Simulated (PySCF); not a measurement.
## Bonding in Si(vinyl)(SiH3)3

Si(vinyl)(SiH3)3, C2H12Si4.
Cartesian coordinates in Å at the PBE0-D3(BJ)/def2-SVP level; atoms count from 1:
```
atom  x, y, z in Å
Si1   -0.095    0.182   -0.061
C2    -0.057    0.103    1.823
C3     0.429   -0.939    2.507
H4    -0.447    0.959    2.389
H5     0.834   -1.827    2.007
H6     0.445   -0.953    3.603
Si7    2.096    0.210   -0.897
H8     2.827   -1.016   -0.448
H9     2.833    1.415   -0.405
H10    2.079    0.233   -2.393
Si11  -1.207    2.108   -0.801
H12   -2.621    2.121   -0.312
H13   -1.215    2.141   -2.296
H14   -0.519    3.338   -0.297
Si15  -1.183   -1.701   -0.937
H16   -0.503   -2.952   -0.475
H17   -1.140   -1.664   -2.433
H18   -2.611   -1.742   -0.495
```

Bond orders from the PBE0/pcSseg-1 density (PySCF). One conformer (not necessarily the lowest) at the PBE0-D3(BJ)/def2-SVP geometry, without solvent, vibrations or thermal averaging.

Q: Give the Mayer order of every bond, beside its length.

A: 
```csv
bond,length (Å),Mayer order
Si1–C2,1.886,0.853
Si1–Si7,2.345,0.883
Si1–Si11,2.344,0.909
Si1–Si15,2.344,0.889
C2–C3,1.338,1.977
C2–H4,1.098,0.941
C3–H5,1.097,0.952
C3–H6,1.096,0.952
Si7–H8,1.497,0.928
Si7–H9,1.496,0.931
Si7–H10,1.496,0.919
Si11–H12,1.497,0.929
Si11–H13,1.496,0.929
Si11–H14,1.497,0.929
Si15–H16,1.497,0.927
Si15–H17,1.496,0.921
Si15–H18,1.496,0.931
```

Bonds between the same two heavy elements. Si–Si: lowest Si1–Si7 (0.883, 2.345 Å), highest Si1–Si11 (0.909, 2.344 Å).

Q: Sum the orders of all bonds at each heavy atom with more than one neighbour.

A: Si1 3.534, C2 3.771, C3 3.881, Si7 3.661, Si11 3.696, Si15 3.668. Orders between atoms that aren't bonded are not in these sums.

Mayer orders depend on the basis set.

Cost: the PBE0/pcSseg-1 NMR shielding run behind this (18 atoms in its input) took 29 s of wall time on one thread of Intel Xeon 6975P-C, with a peak memory of 1.1 GiB. The host was shared with other jobs.
